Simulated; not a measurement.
Reactions of `C[O][Al]([SH])[Br]`.

Calculated with an electronic-structure code (gas phase, PBE0-D4/def2-TZVP geometries, no zero-point term in ΔE). CCSD(T)/CBS adds triple-zeta CCSD(T) − MP2 to the extrapolated MP2 energy (def2 sets, frozen cores). This one scheme is used for every species, atoms too. Open shells (•) are unrestricted, without spin–orbit coupling. Spin–orbit coupling would lower the free atoms: a little for Al, C, O, S; clearly for Br. def2 core potentials past Kr. Bonds to Br, Sn, Zn are less sure, by a few kJ/mol each and by 10 to 20 or more in all where they break to atoms, as the def2 sets lack core-valence functions. Scalar relativity is left out up to krypton. One conformer a species, not always the lowest.

(1) Order these by ΔE at CCSD(T)/CBS, lowest first. (An estimate is asked.)
A. `C[O][Al]([SH])[Br]` + `C[O][SnH2][OH]` → `C[O][AlH][SH]` + `C[O][SnH]([OH])[Br]`
B. `C[O][Al]([SH])[Br]` → Al• + Br• + C• + 4 H• + O• + S•
C. `C[O][Al]([SH])[Br]` + H₂ → `C[O][AlH][Br]` + H₂S
D. `C[O][Al]([SH])[Br]` → `[SH][Al][Br]`• + `C[O]`•
E. `C[O][Al]([SH])[Br]` → `O[CH2][Al]([SH])[Br]`
F. `C[O][Al]([SH])[Br]` + `C[CH2][Zn][F]` → `C[O][Al]([F])[Br]` + `C[CH2][Zn][SH]`
G. `C[O][Al]([SH])[Br]` + H₂O → `C[O][Al]([OH])[Br]` + H₂S
H. `C[O][Al]([SH])[Br]` → `C[O][Al][SH]`• + Br•

Largest T1 diagnostic: 0.019, for `C[O]`•.

Answers

(1) F (-0.79 eV), G (-0.17 eV), A (+0.44 eV), C (+0.95 eV), E (+1.59 eV), H (+4.75 eV), D (+5.15 eV), B (+33.23 eV).

Wall-clock times of runs on species here (2 to 10 atoms): PBE0-D4/def2-TZVP relaxation (16 runs), 0.15 s to 2.1 min each on 2 to 4 threads, plus one NVIDIA H100 GPU for 2 of the runs; PBE0-D4/def2-TZVP vibrational analysis (14 runs), 0.15 s to 7.7 min each on 2 to 4 threads. They ran on various AMD EPYC, Arm Neoverse and Intel Xeon processors (where recorded). Some hosts and some GPUs were shared with other jobs. The program was a development build.
